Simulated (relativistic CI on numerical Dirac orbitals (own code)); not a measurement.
**What each ingredient does to the levels of Rn⁴⁸⁺**

Base calculation: Dirac-Coulomb-Breit CI, orbitals from a KLI potential per configuration, a model potential for QED, unscaled Slater integrals.

Configurations in the expansion (outside the closed core [Ar] 3d10): 4s2.4p6.4d2, 4s2.4p6.4d.4f, 4s2.4p5.4d3, 4s2.4p5.4d2.4f, 4s.4p6.4d3, 4s.4p6.4d2.4f, 4s2.4p6.4d.5s, 4s2.4p6.4f.5s, 4s2.4p6.4d.5p, 4s2.4p6.4f2, 4s2.4p5.4f3, 4s.4p6.4f3, 4s2.4p6.4f.5p, 4s2.4p5.4f2.5p, 4s.4p6.4f2.5p. Double excitations out of closed p, d and f shells are left out; levels of such configurations are missing from the list, as are those of other unlisted configurations, and high levels can miss mixing partners.

The lowest level and the first level of each name with at least 55 % of one term (blank where a level has no safe partner in the second run):

```
              Level  Base (cm⁻¹)  Shift (cm⁻¹)
   4s2.4p6.4d2 3F_2            0             0
   4s2.4p6.4d2 3P_0        91336         -8400
   4s2.4p6.4d2 3F_3       325008         +1354
   4s2.4p6.4d2 3P_1       379987         -3702
   4s2.4p6.4d2 1G_4       381011         -3898
   4s2.4p6.4d2 3F_4       682994          -664
   4s2.4p6.4d2 1S_0       815923        -14263
4s2.4p6.4d.4f 3H°_4      2285347         +2837
  4s2.4p5.4d3 3P°_1      2332795         +2263
  4s2.4p5.4d3 3I°_7      2339414         +1407
```

At this charge energies of transitions that change n are usually good to better than 1 %, and those within a shell (Δn = 0) to a few per cent.

Problem. One thing was changed in a second run, which moved the levels as shown. Which?
A. configuration mixing switched off
B. Breit term removed
C. QED terms removed
D. valence Slater integrals scaled by 0.9

Solution. D. Valence Slater integrals scaled by 0.9. Scaling acts on the splittings between terms and on the mixing, and leaves the fine structure of pure LS terms nearly alone; in jj coupling it moves the levels of one term differently.

LS names give the leading component of a level, which can be under half, so a name can repeat, a term be missing and a line seem to break the LS rules.

Timing: of two timed runs behind this, the shorter needed 1.9 s of wall time and the longer 2 s, on one thread of Intel Xeon Platinum 8259CL (Skylake/Cascade Lake). The hosts were shared with other jobs, which can slow a run.
